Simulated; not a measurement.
Someone proposes this structure and relaxes it. Ti2Cl6, start arrangement: direct bond, ends staggered.

```xyz
8

Ti     0.0000     0.0000    -1.6000
Ti     0.0000     0.0000     1.6000
Cl     2.4620     0.0000    -2.4961
Cl    -1.2310     2.1321    -2.4961
Cl    -1.2310    -2.1321    -2.4961
Cl     1.2310     2.1321     2.4961
Cl    -2.4620     0.0000     2.4961
Cl     1.2310    -2.1321     2.4961
```
Charge 0, spin multiplicity 1.

Task: What does the optimisation end at, by PBE0/def2-SVP, restricted as run?

Result: After 9 energy evaluations the energy has fallen by 172.2 kcal/mol and the network of the start is kept, and the end is three-dimensional, 7 bonds (6 Cl with 1 neighbour, 2 Ti with 4 neighbours). The end point (D3d): minimum.

Final geometry:
```xyz
8

Ti     0.0000     0.0000    -1.3805
Ti     0.0000     0.0000     1.3805
Cl     2.1432     0.0000    -1.6607
Cl    -1.0716     1.8560    -1.6607
Cl    -1.0716    -1.8560    -1.6607
Cl     1.0716     1.8560     1.6607
Cl    -2.1432     0.0000     1.6607
Cl     1.0716    -1.8560     1.6607
```

Another start of this set ends 24.5 kcal/mol lower at this level (three-dimensional, 8 bonds (4 Cl with 1 neighbour, 2 Cl with 2 neighbours, 2 Ti with 4 neighbours); D2h). The multiplicity was held at 1; other spin states were not compared, and one may lie lower. Bonds are judged by distance (1.2 times the sum of covalent radii, 1.32 for bridging hydrogen, 1.5 where pieces are held stiffly; atoms across a flat four-ring of two O, N, S or halogen bridges, and doubly bridged s-block atoms, are not joined).
